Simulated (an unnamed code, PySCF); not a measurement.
Breaking the Al1–H2 bond in AlH6N (SMILES N.[AlH3]) (multiplicity 1 held, fragments rigid). Energies count from the point at 1.597 Å.
Geometry at that point (charge 0, multiplicity 1):
```xyz
8

Al    -0.64629    -0.10851     0.47669
H      0.06708    -0.81536     1.71784
H     -1.09282     1.41420     0.65275
H     -1.52516    -1.02711    -0.48912
N      1.00801     0.16924    -0.74348
H      0.74689     0.62278    -1.61427
H      1.44480    -0.71875    -0.97341
H      1.70493     0.75018    -0.28635
```

Restricted levels (R-, RO-) in cc, def2 and unpolarised 6-31G sets keep to the state of the molecule at rest.

Frozen-core correlation. Rows in 6-31G* carry no dispersion term and start afresh at each structure (6-31G* with six Cartesian d functions).

Run with the unnamed code; PySCF for 6-31G* rows. Values without a source in brackets are computed.

### Question
One of these levels gives 97.81 kcal/mol for the energy at R = 5.109 Å. Name it.
A. R-CCSD(T)/cc-pV(T+d)Z
B. R-CCSD/cc-pV(T+d)Z
C. R-MP2/cc-pV(T+d)Z
D. R-HF/6-31G*

### Answer
B, R-CCSD/cc-pV(T+d)Z. The others give 152.17 (R-HF/6-31G*), 124.27 (R-MP2/cc-pV(T+d)Z), 73.29 (R-CCSD(T)/cc-pV(T+d)Z). None of these is the bond's true energy: this far out a closed-shell reference fails, so R-HF, R-MP2 and R-CCSD end too high, while the perturbative triples overshoot and pull R-CCSD(T) too low.

Doubts at one or more of the structures used: a restricted determinant that unrestricted orbitals would lower (R-HF/6-31G*, R-MP2/cc-pV(T+d)Z, R-CCSD/cc-pV(T+d)Z, R-CCSD(T)/cc-pV(T+d)Z); other coupled-cluster roots lie near (R-CCSD/cc-pV(T+d)Z, R-CCSD(T)/cc-pV(T+d)Z); T1 above 0.05 (R-CCSD/cc-pV(T+d)Z, R-CCSD(T)/cc-pV(T+d)Z).
